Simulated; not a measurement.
Reactions of C₃H₆I₂, SMILES `CC(I)CI`.

Calculated with an electronic-structure code (gas phase, PBE0-D4/def2-TZVP geometries, no zero-point term in ΔE). CCSD(T)/CBS is the MP2 limit (def2-TZVPP, def2-QZVPP) plus CCSD(T) − MP2 in def2-TZVPP, frozen cores. This one scheme is used for every species. def2 core potentials past Kr. For Br, Ge, I outer-core shells are correlated without core-valence functions, which leaves a few kJ/mol of doubt a bond. Scalar relativity is left out up to krypton. Each species was taken in one conformer, which may not be the lowest.

(1) Order these by ΔE at CCSD(T)/CBS, lowest first. (An estimate is asked.)
A. `CC(I)CI` + `OB(O)S` → `COB(O)S` + `ICCI`
B. `CC(I)CI` + `[AlH2][BH][GeH3]` → `C[B]([AlH2])[GeH3]` + `ICCI`
C. `CC(I)CI` + HBr → `BrCI` + `CCI`

Largest T1 diagnostic: 0.013, for `[AlH2][BH][GeH3]`.

Results:

(1) B (-32.1 kJ/mol), C (+48.3 kJ/mol), A (+57.4 kJ/mol).

Wall times of runs on species here: PBE0-D4/def2-TZVP vibrational analysis (7 runs), 3.5 s to 2.4 min each. They ran on 2 to 4 threads of various AMD EPYC, Arm Neoverse and Intel Xeon processors (where recorded), plus one NVIDIA H100 GPU for one of the runs. Some shared hosts and GPUs; development build.
